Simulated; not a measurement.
The numbers below are computed, except where a source is named.
Es, configuration [Rn] 5f11.5 7s1.5 (fractional occupations, a model configuration). Code: a radial shooting solver on a logarithmic mesh with Libxc functionals. Model: scalar-relativistic Kohn-Sham, PBE, spin-unpolarised, spherical densities, finite nucleus; Fermi nuclear charge, rms radius 5.85 fm (estimated from 0.836 A^(1/3) + 0.57 fm). Some entries of the table are withheld. Estimate them.

orbital  occ.  eigenvalue (hartree)  <r^2> (bohr^2)  r(max) (bohr)
1s          2             -5107.590       0.0002114       0.007065
2s          2             -982.8667        0.003125        0.04297
2p          6             -793.7923        0.002917        0.03756
3s          2             -253.7705             (1)         0.1223
3p          6             -202.1529         0.02219         0.1269
3d         10             -162.2773         0.01861            (2)
4s          2             -67.22611         0.09107            (3)
4p          6             -50.41327          0.1086         0.2936
4d         10             -35.22424          0.1174         0.2960
4f         14             -19.76485          0.1117         0.2536
5s          2             -15.26993          0.3734         0.5532
5p          6              -9.89891          0.4816         0.6188
5d         10              -4.73228          0.6532         0.6907
6s          2              -2.04673           1.843          1.165
6p          6              -0.83579           3.098          1.427
7s        1.5                   (4)           19.06          3.346
5f       11.5                   (5)           1.874         0.8491

Answer. 
(1) 3s <r^2> (bohr^2): 0.02005
(2) 3d r(max) (bohr): 0.1042
(3) 4s r(max) (bohr): 0.2713
(4) 7s eigenvalue (hartree): -0.12795
(5) 5f eigenvalue (hartree): -0.08133

Run time: the calculation behind this took 0.22 s on one thread (processor not recorded).
